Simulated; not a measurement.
Reactions of CH4N2S, SMILES `N=C(N)S`.

Program: an electronic-structure code. Geometries: PBE0-D4/def2-TZVP. ΔE: electronic, gas phase. CCSD(T)/CBS adds triple-zeta CCSD(T) − MP2 to the extrapolated MP2 energy (def2 sets, frozen cores). This one scheme is used for every species. Functionals use def2-TZVPP. B3LYP here is the variant with VWN-RPA as its local correlation; programs differ in this. For Se outer-core shells are correlated without core-valence functions, which leaves a few kJ/mol of doubt a bond. Scalar relativity is left out up to krypton. Each species was taken in one conformer, which may not be the lowest.

```csv
reaction,r2SCAN-D4 (kcal/mol),ωB97X-V (kcal/mol),B3LYP-D4 (kcal/mol)
`N=C(N)S` + `[SiH3][SeH]` → `N=C(N)[Se][SiH3]` + H₂S,-0.7,-0.1,-1.3
`N=C(N)S` + H₂S → `N=C(S)S` + NH₃,7.2,8.1,6.9
`N=C(N)S` + HCl → `N=C(N)Cl` + H₂S,0.4,0.8,0.7
`N=C(N)S` + `N[SiH2]F` → `N=C(S)N[SiH2]F` + NH₃,0.8,1.0,0.4
```

Give the CCSD(T)/CBS values in the same order. (An estimate is asked.)

Computed: -1.1, 5.6, 1.9, 0.0 kcal/mol.

Largest T1 diagnostic: 0.014, for `N=C(S)S`.

Wall-clock times of runs on species here: PBE0-D4/def2-TZVP vibrational analysis (8 runs), 1.5 s to 1.7 min each. They ran on 2 to 4 threads of various AMD EPYC, Arm Neoverse and Intel Xeon processors (where recorded). Some shared hosts; development build.
